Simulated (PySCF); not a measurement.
**Polarisability and C₆ of Pa(86+) (protactinium, charge +86)**

[He] 2s2 2p1, 2P determinant. Computed with PySCF 2.14 in an even-tempered Gaussian basis (18 s from 73 bohr⁻², ratio 2.2; 13 p from 95 bohr⁻², ratio 2.2; 5 d from 350 bohr⁻², ratio 2.4; 5 f from 520 bohr⁻², ratio 2.4; 4 g from 780 bohr⁻², ratio 2.4), with the spin-free X2C one-electron Hamiltonian (Gaussian nucleus). Coupled (time-dependent) response in atomic units; α is the mean over directions.

```tsv
method	mean α (bohr³)	α xx, yy, zz	C₆ (like pair)	S(−4)
UHF	2.749e-05	3.179e-05, 1.888e-05, 3.179e-05	8.478e-08	1.690e-09
PBE0	2.738e-05	3.167e-05, 1.880e-05, 3.167e-05	8.432e-08	1.679e-09
```

S(−4) is the Cauchy moment in α(ω) = α(0) + S(−4) ω² + …

Spin-orbit coupling is absent.

α(iu) at PBE0:

| u (hartree) | α(iu) (bohr³) |
| --- | --- |
| 0 | 2.738e-05 |
| 10.0 | 2.721e-05 |
| 20.0 | 2.672e-05 |
| 40.0 | 2.496e-05 |
| 60.0 | 2.254e-05 |
| 80.0 | 1.994e-05 |
| 100 | 1.747e-05 |
| 150 | 1.261e-05 |
| 200 | 9.522e-06 |
| 300 | 6.269e-06 |
| 500 | 3.746e-06 |

A single London oscillator, α(iu) = α/(1 + u²/ω²), gives C₆ = (3/4) ω α². Matching the computed C₆ needs ω = 4 × 8.432e-08 / (3 × 2.738e-05²) = 150 hartree.

For an ion, C₆ is the dispersion term alone; charge-induced terms of lower order in 1/R come first.

The components differ because the open shell of this determinant is not spherical; for a pure term their mean is the scalar polarisability.

Spin-orbit coupling, absent here, splits the open shell strongly.
